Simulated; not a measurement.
```yaml
crystal:
  periodic: [false, false, false]
  atoms:
    - {symbol: B, position_ang: [0.507675, 0.935139, 0.003572]}
    - {symbol: C, position_ang: [2.083905, 0.996387, 0.142411]}
    - {symbol: C, position_ang: [2.802682, -0.048745, 1.005484]}
    - {symbol: H, position_ang: [2.403674, 2.025250, 0.419688]}
    - {symbol: H, position_ang: [2.417342, 0.900046, -0.925585]}
    - {symbol: H, position_ang: [3.906728, 0.046561, 0.947450]}
    - {symbol: H, position_ang: [2.520577, 0.057188, 2.073657]}
    - {symbol: H, position_ang: [2.539521, -1.083945, 0.710273]}
    - {symbol: C, position_ang: [-0.305208, 2.286640, -0.142962]}
    - {symbol: C, position_ang: [-1.551674, 2.311280, -1.037931]}
    - {symbol: H, position_ang: [0.380955, 3.123926, -0.398522]}
    - {symbol: H, position_ang: [-0.599556, 2.502664, 0.918710]}
    - {symbol: H, position_ang: [-2.086420, 3.282179, -0.985993]}
    - {symbol: H, position_ang: [-1.280217, 2.143691, -2.100859]}
    - {symbol: H, position_ang: [-2.273451, 1.515567, -0.766097]}
    - {symbol: C, position_ang: [-0.243755, -0.445573, 0.008114]}
    - {symbol: C, position_ang: [0.243512, -1.555186, -0.726435]}
    - {symbol: C, position_ang: [-0.435003, -2.782442, -0.739589]}
    - {symbol: C, position_ang: [-1.607430, -2.944469, 0.016104]}
    - {symbol: C, position_ang: [-2.103833, -1.867004, 0.767451]}
    - {symbol: C, position_ang: [-1.439135, -0.632367, 0.746014]}
    - {symbol: H, position_ang: [1.168749, -1.451267, -1.316458]}
    - {symbol: H, position_ang: [-0.041394, -3.622518, -1.332863]}
    - {symbol: H, position_ang: [-2.134802, -3.910928, 0.019210]}
    - {symbol: H, position_ang: [-3.021762, -1.987583, 1.363699]}
    - {symbol: H, position_ang: [-1.851699, 0.205530, 1.331468]}
basis:
  gaussian: {orbitals: STO-3G, fitting: {mean_field: cc-pVTZ-jkfit}, nuclear_model: gaussian}
magnetization: {spin_polarized: true, initial_magnetization: 2}
hamiltonian: {xc: {name: HF}}
correlation: {active_space: {window: {electrons: 3, orbitals: 2}}}
accuracy: high
scf: {omitted_lower_state_checks: [starts]}
```

```sh
$ dft run in.yaml --threads 4 --pin off --events-out ev --progress --plain --max-ram 6963MiB
```

(1) Predict how the program answers.

Results:

(1) The program refused the input.
```
Error: invalid value for `correlation.active_space`: it starts from restricted Hartree–Fock orbitals; set hamiltonian.xc: hf without magnetization.spin_polarized
```

Time and hardware: the run behind this (26 atoms in its input) lasted 0.05 s of wall time on 4 threads of Arm Neoverse V1. The host was shared, and the program was a development build.
